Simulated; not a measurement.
Ionisation ladder of americium, from Am XXIII to Am XLIV. Each ion is in the ground configuration listed by NIST, and IE = E(next ion) - E(this ion). Calculated with a radial shooting solver on a logarithmic mesh with Libxc functionals: Dirac Kohn-Sham, PBE, spin-unpolarised, spherical densities, finite nucleus; open shells fill j = l - 1/2 first; Fermi nuclear charge, rms radius 5.9048 fm.

| species | configuration | E (hartree) | IE, Delta-SCF (eV) | -e(HOMO) (eV) | HOMO | IE, NIST (eV) | kind | error (eV) |
|---|---|---|---|---|---|---|---|---|
| Am XXIII | [Xe] 4f14 5d5 | -30324.4555 | 572.16 | 556.98 | 5d5/2 | 571 | theory | +1.2 |
| Am XXIV | [Xe] 4f14 5d4 | -30303.4290 | 616.72 | 601.01 | 5d3/2 | 616 | theory | +0.7 |
| Am XXV | [Xe] 4f14 5d3 | -30280.7649 | 648.39 | 632.50 | 5d3/2 | 646 | theory | +2.4 |
| Am XXVI | [Xe] 4f14 5d2 | -30256.9369 | 680.42 | 664.35 | 5d3/2 | 680 | theory | +0.4 |
| Am XXVII | [Xe] 4f14 5d1 | -30231.9317 | 712.80 | 696.56 | 5d3/2 | 711 | theory | +1.8 |
| Am XXVIII | [Xe] 4f14 | -30205.7367 | 857.04 | 839.91 | 5p3/2 | 870 | theory | -13.0 |
| Am XXIX | [Kr] 4d10 4f14 5s2 5p5 | -30174.2411 | 891.46 | 874.21 | 5p3/2 | 900 | theory | -8.5 |
| Am XXX | [Kr] 4d10 4f14 5s2 5p4 | -30141.4804 | 926.13 | 908.76 | 5p3/2 | 940 | theory | -13.9 |
| Am XXXI | [Kr] 4d10 4f14 5s2 5p3 | -30107.4457 | 961.03 | 943.54 | 5p3/2 | 980 | theory | -19.0 |
| Am XXXII | [Kr] 4d10 4f14 5s2 5p2 | -30072.1286 | 1087.0 | 1067.8 | 5p1/2 | 1090 | theory | -3.0 |
| Am XXXIII | [Kr] 4d10 4f14 5s2 5p1 | -30032.1812 | 1125.6 | 1106.3 | 5p1/2 | 1130 | theory | -4.4 |
| Am XXXIV | [Kr] 4d10 4f14 5s2 | -29990.8158 | 1237.8 | 1218.0 | 5s1/2 | 1240 | theory | -2.2 |
| Am XXXV | [Kr] 4d10 4f14 5s1 | -29945.3257 | 1277.7 | 1257.7 | 5s1/2 | 1280 | theory | -2.3 |
| Am XXXVI | [Kr] 4d10 4f14 | -29898.3720 | 1508.9 | 1475.3 | 4f7/2 | 1410 | theory | +98.9 |
| Am XXXVII | [Kr] 4d10 4f13 | -29842.9225 | 1576.8 | 1542.6 | 4f7/2 | 1490 | theory | +86.8 |
| Am XXXVIII | [Kr] 4d10 4f12 | -29784.9777 | 1645.7 | 1611.1 | 4f7/2 | 1570 | theory | +75.7 |
| Am XXXIX | [Kr] 4d10 4f11 | -29724.4980 | 1715.8 | 1680.6 | 4f7/2 | 1650 | theory | +65.8 |
| Am XL | [Kr] 4d10 4f10 | -29661.4443 | 1786.9 | 1751.2 | 4f7/2 | 1730 | theory | +56.9 |
| Am XLI | [Kr] 4d10 4f9 | -29595.7777 | 1859.0 | 1822.8 | 4f7/2 | 1820 | theory | +39.0 |
| Am XLII | [Kr] 4d10 4f8 | -29527.4597 | 1932.2 | 1895.4 | 4f7/2 | 1900 | theory | +32.2 |
| Am XLIII | [Kr] 4d10 4f7 | -29456.4521 | 2006.4 | 1969.2 | 4f7/2 | 1980 | theory | +26.4 |
| Am XLIV | [Kr] 4d10 4f6 | -29382.7171 | 2099.8 | 2061.6 | 4f5/2 | 2070 | theory | +29.8 |

Reference values: NIST Atomic Spectra Database (exp. = measured, semi-emp. = semi-empirical, theory = theoretical value adopted there). The ionisation energy per charge of the ion left behind rises most, in proportion, at Am XXVIII ([Xe] 4f14), from 26.400 to 30.608 eV. Spin polarisation and multiplet splitting are left out, so open shells lie too high by an amount that depends on their filling.

Beside tabulated values, note that spin-unpolarised runs miss the spin-polarisation part of the exchange energy of open shells.

Timing: 23 timed runs behind this needed 0.1 to 0.14 s of wall time each (median 0.11 s), on one thread (processor not recorded).
